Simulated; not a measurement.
Two members of one family (Series InCl2X), computed with an electronic-structure code in the gas phase; def2 core potentials for In, no spin–orbit coupling. The two geometries come from different levels. Binding counts from free atoms in the multiplicity of their measured ground term, without zero-point energy. A dash marks a value that wasn't run or was left out as unsound. The structures are stationary points that may keep the symmetry of their start. Remarks come from the PBE and PBE0 runs and from stability tests at other levels; not every state was tested. HOMO above LUMO (over both spins in singlets and doublets, within one spin in higher multiplets; at PBE or PBE0), or a gap under 0.15 eV within one spin, warns that the state may not be the lowest or that an electron is smeared out.

First: InCl2(CCH) (singlet, charge 0, r2SCAN-D4/def2-SVP geometry).

```xyz
6

In   -1.040    0.588    0.108
Cl   -1.682    1.647    2.084
Cl   -2.581    0.776   -1.630
C     0.749   -0.430   -0.083
C     1.811   -1.026   -0.191
H     2.743   -1.554   -0.288
```

| level | HOMO (eV) | LUMO (eV) | gap (eV) | vertical IE (eV) | vertical triplet (eV) | binding per atom (eV) |
| --- | --- | --- | --- | --- | --- | --- |
| PBE-D4/def2-SVP | -7.40 | -2.84 | 4.56 | – | – | 3.83 |
| r2SCAN-D4/def2-TZVP | -7.83 | -2.82 | 5.00 | 10.42 | 4.45 | 3.73 |
| PBE0-D4/def2-TZVP | -8.80 | -2.14 | 6.66 | 10.76 | 4.59 | 3.73 |
| HSE06-D4/def2-TZVP | -8.39 | -2.50 | 5.89 | – | – | 3.74 |
| ωB97M-V/def2-TZVP | -11.06 | -0.44 | 10.62 | – | – | 3.73 |

Remarks: gap within one spin near zero at PBE or PBE0 (+1 doublet), gap within one spin near zero at PBE or PBE0 (triplet).

Second: InCl2(SiH3) (singlet, charge 0, PBE0-D4/def2-SVP geometry).

```xyz
7

In   -0.1683   -0.4438    1.1951
Cl   -2.2243   -1.1768    2.0694
Cl    1.5409   -0.6778    2.7917
Si    0.1644    0.4579   -1.1790
H     1.3062    1.4174   -1.1862
H    -1.0873    1.1297   -1.6289
H     0.4684   -0.7065   -2.0621
```

What does the change do? Estimate second minus first.


| level | Δ HOMO (eV) | Δ LUMO (eV) | Δ gap (eV) | Δ vertical IE (eV) | Δ vertical triplet (eV) | Δ binding per atom (eV) |
| --- | --- | --- | --- | --- | --- | --- |
| PBE-D4/def2-SVP | 0.40 | 0.13 | -0.27 | – | – | -1.12 |
| r2SCAN-D4/def2-TZVP | 0.38 | 0.08 | -0.30 | -0.47 | -0.24 | -0.98 |
| PBE0-D4/def2-TZVP | 0.47 | -0.07 | -0.54 | -0.63 | -0.19 | -1.02 |
| HSE06-D4/def2-TZVP | 0.46 | -0.06 | -0.52 | – | – | -1.03 |
| ωB97M-V/def2-TZVP | 0.72 | -0.13 | -0.85 | – | – | -0.99 |

Remarks: gap within one spin near zero at PBE or PBE0 (triplet).

Run times: 20 timed runs behind this (inputs of 6 to 7 atoms) took 0.75 to 17 s of wall time each (median 7.8 s), on 4 threads of Arm Neoverse V1 or Arm Neoverse V2. Of these: PBE-D4/def2-SVP single point (2 runs, 6 to 7 atoms), 0.75 to 0.85 s each; wB97M-V/def2-TZVP single point (2 runs, 6 to 7 atoms), 7 to 8.5 s each; r2SCAN-D4/def2-SVP relaxation (6 atoms), 9 s; PBE0-D4/def2-TZVP single point (6 runs, 6 to 7 atoms), 2.4 to 15 s each; PBE0-D4/def2-SVP relaxation (7 atoms), 9.5 s; r2SCAN-D4/def2-TZVP single point (6 runs, 6 to 7 atoms), 3.7 to 17 s each. Launch command: `dft run in.yaml --threads 4 --pin off --events-out ev --progress --plain --max-ram 3916MiB`. This isn't a like-for-like benchmark. The hosts were shared, and the program was a development build.
